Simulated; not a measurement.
Isoelectronic series with 16 electrons, all held in the configuration [Ne] 3s2 3p4, which need not be the ground one along the series. Calculated with a radial shooting solver on a logarithmic mesh with Libxc functionals: scalar-relativistic Kohn-Sham, r2SCAN, spin-polarised, spherical densities, finite nucleus; open shells are filled with parallel spins first (spin-orbit coupling, left out, can overturn this in heavy ions); meta-GGA in the generalised Kohn-Sham scheme; Fermi nuclear charge, rms radius of each element as measured or else 0.836 A^(1/3) + 0.57 fm. Total energies (hartree) and orbital eigenvalues (hartree):

| ion | E (hartree) | 3p down | 3p up | 3s down |
|---|---|---|---|---|
| Lu55+ | -11398.6832 | -199.5803 | -200.5716 | -213.7073 |
| Au63+ | -14482.1254 | -259.6611 | -260.7887 | -280.3949 |
| Fr71+ | -18043.8814 | -328.5193 | -329.7862 | -358.9539 |
| Am79+ | -22148.8841 | -406.6022 | -408.0123 | -451.2704 |
| Lr87+ | -26888.7172 | -494.4293 | -495.9881 | -560.0530 |
| Rg95+ | -32391.9530 | -592.6042 | -594.3197 | -689.2081 |

Cost: 6 timed runs behind this needed 0.13 to 0.14 s of wall time each (median 0.13 s), on one thread (processor not recorded).
